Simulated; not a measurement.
`CC(C)[CH2][AlH2]` + `OBS` → `CC(C)OBS` + `[CH3][AlH2]`  (substitution at a C–C bond)

Gas-phase electronic energies from the program, PBE0-D4/def2-TZVP geometries. CBS: MP2 limit from def2 TZ/QZ plus the TZ coupled-cluster correction, frozen cores. This one scheme is used for every species. Functionals use def2-TZVPP. B3LYP here is the variant with VWN-RPA as its local correlation; programs differ in this. One conformer a species, not always the lowest.

`CC(C)[CH2][AlH2]`:

```xyz
16

C    -0.163   -0.943   -1.146
C     0.344    0.269   -0.376
C     1.866    0.318   -0.397
C    -0.206    0.268    1.052
Al   -2.156    0.366    1.212
H     0.220   -0.961   -2.169
H     0.151   -1.870   -0.656
H    -1.257   -0.950   -1.210
H    -0.027    1.166   -0.889
H     2.254    0.344   -1.419
H     2.285   -0.565    0.098
H     2.240    1.200    0.129
H     0.209    1.118    1.616
H     0.156   -0.621    1.589
H    -2.889   -0.094    2.547
H    -3.028    0.956    0.017
```

`OBS`:

Cartesian coordinates in Å:
```
O -1.058 0.979 0.393
B 0.065 0.388 -0.072
S 0.292 -1.408 0.014
H -1.712 0.381 0.766
H 0.909 1.085 -0.545
H 1.505 -1.424 -0.555
```

`CC(C)OBS`:

Z-matrix (Å, degrees):
```
C
C 1 1.512
H 1 1.092 2 110.8
H 1 1.092 2 110.3 3 120.0
H 1 1.092 2 110.4 3 -120.1
C 2 1.512 1 112.9 3 -179.8
O 2 1.431 1 108.3 3 -60.0
H 2 1.097 1 109.5 3 57.9
H 6 1.092 2 110.3 1 59.6
H 6 1.091 2 110.8 1 179.7
H 6 1.092 2 110.4 1 -60.2
B 7 1.343 2 121.8 1 116.6
S 12 1.804 7 120.9 2 -179.8
H 12 1.199 7 122.2 2 0.2
H 13 1.344 12 96.4 7 0.2
```

`[CH3][AlH2]`:

```xyz
7

C    -0.028    0.761    0.471
Al    0.061   -0.888   -0.567
H    -0.016    1.654   -0.159
H    -0.967    0.787    1.037
H     0.781    0.840    1.202
H    -0.514   -0.946   -2.048
H     0.683   -2.209    0.064
```

```json
{"level": "PBE0-D4", "ΔE (kcal/mol)": "2.4", "difference from CCSD(T)/CBS": "-0.3"}
{"level": "B3LYP-D4", "ΔE (kcal/mol)": "0.6", "difference from CCSD(T)/CBS": "-2.1"}
{"level": "B2PLYP", "ΔE (kcal/mol)": "0.7", "difference from CCSD(T)/CBS": "-2.0"}
{"level": "PBE0", "ΔE (kcal/mol)": "1.9", "difference from CCSD(T)/CBS": "-0.8"}
{"level": "B3LYP", "ΔE (kcal/mol)": "-0.5", "difference from CCSD(T)/CBS": "-3.2"}
{"level": "MP2/def2-TZVPP", "ΔE (kcal/mol)": "3.5", "difference from CCSD(T)/CBS": "0.8"}
{"level": "SCS-MP2/def2-TZVPP", "ΔE (kcal/mol)": "2.4", "difference from CCSD(T)/CBS": "-0.3"}
{"level": "CCSD(T)/def2-TZVPP", "ΔE (kcal/mol)": "2.2", "difference from CCSD(T)/CBS": "-0.5"}
{"level": "MP2/def2-QZVPP", "ΔE (kcal/mol)": "3.8", "difference from CCSD(T)/CBS": "1.1"}
{"level": "HF/CBS(def2)", "ΔE (kcal/mol)": "-1.3", "difference from CCSD(T)/CBS": "-4.0"}
{"level": "CCSD(T)/CBS", "ΔE (kcal/mol)": "2.7", "difference from CCSD(T)/CBS": "0"}
```

Largest T1 diagnostic among the species: 0.013.

The D4 term adds +1.2 kcal/mol with B3LYP and +0.5 kcal/mol with PBE0; it sums over pairs of atoms, weighted by their polarisabilities, and B3LYP, whose exchange is more repulsive, gets the larger term. In def2-TZVPP, CCSD(T) changes the Hartree–Fock value by +3.4 kcal/mol (the triples alone add +0.2 kcal/mol) and MP2 changes it by +4.8 kcal/mol.

CCSD(T)/CBS has its own doubt, a few kJ/mol and more with outer-core shells, so smaller differences from it don't rank the levels.

Wall times of runs on species here (6 to 16 atoms): PBE0-D4/def2-TZVPP single point (4 runs), 0.85 to 25 s each on 2 to 4 threads, plus one NVIDIA H100 GPU for one of the runs; B3LYP-D4/def2-TZVPP single point (4 runs), 1.1 to 24 s each on 2 to 4 threads, plus one NVIDIA H100 GPU for one of the runs; PBE0-D4/def2-TZVP relaxation (4 runs), 4.3 s to 2.6 min each on 2 to 4 threads, plus one NVIDIA H100 GPU for one of the runs; MP2/def2-QZVPP single point (3 runs), 4.2 to 68 s each on 2 to 4 threads, plus one NVIDIA H100 GPU for one of the runs; PBE0-D4/def2-TZVP vibrational analysis (3 runs), 20 s to 8.3 min each on 2 to 4 threads; CCSD(T)/def2-QZVPP single point, 6.2 min on 2 threads. The processor was AMD EPYC 7R13 (where recorded). Some hosts and some GPUs were shared, and the program was a development build.
